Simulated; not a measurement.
Results of a calculation; reference values are marked as such.
Pa III, configuration [Rn] 5f1 6d1 7s1 (not the ground configuration). Code: a radial shooting solver on a logarithmic mesh with Libxc functionals. Model: scalar-relativistic Kohn-Sham, r2SCAN, spin-unpolarised, spherical densities, finite nucleus; meta-GGA in the generalised Kohn-Sham scheme; Fermi nuclear charge, rms radius 5.6995 fm.

Radial electron density D(r) = 4 pi r^2 rho(r):

r (bohr),D(r) (e/bohr)
0.001652,39.20
0.001939,47.23
0.002275,56.39
0.002648,66.05
0.003108,77.06
0.003618,88.01
0.004246,99.56
0.004983,110.4
0.005801,119.4
0.006807,126.5
0.007988,130.4
0.0093,130.8
0.01091,127.9
0.0127,123.0
0.01491,117.7
0.0175,115.2
0.02037,117.9
0.0239,127.9
0.02783,143.2
0.03265,161.4
0.03832,175.1
0.04461,178.0
0.05235,168.9
0.06143,152.9
0.07152,141.8
0.08393,143.8
0.09771,157.4
0.1147,170.4
0.1346,165.2
0.1566,141.3
0.1838,113.1
0.2157,103.2
0.2511,112.8
0.2947,122.6
0.3431,113.1
0.4026,85.09
0.4725,57.21
0.55,43.13
0.6455,38.48
0.7514,34.63
0.8818,27.07
1.035,18.82
1.205,13.47
1.414,10.42
1.659,8.220
1.931,5.994
2.266,3.768
2.639,2.214
3.096,1.241
3.634,0.7002
4.23,0.3783
4.964,0.1624
5.825,0.05185
6.782,0.01256
7.958,0.001891
9.265,0.0002039

D(r) has 4 maxima, at r = 0.00879, 0.0429, 0.120, 0.297 bohr, and minima at 0.0176, 0.0762, 0.212 bohr, inside which lie 1.85, 10.90, 30.08 electrons.

Cost: the run behind this took 0.17 s (wall time) on one thread (processor not recorded).
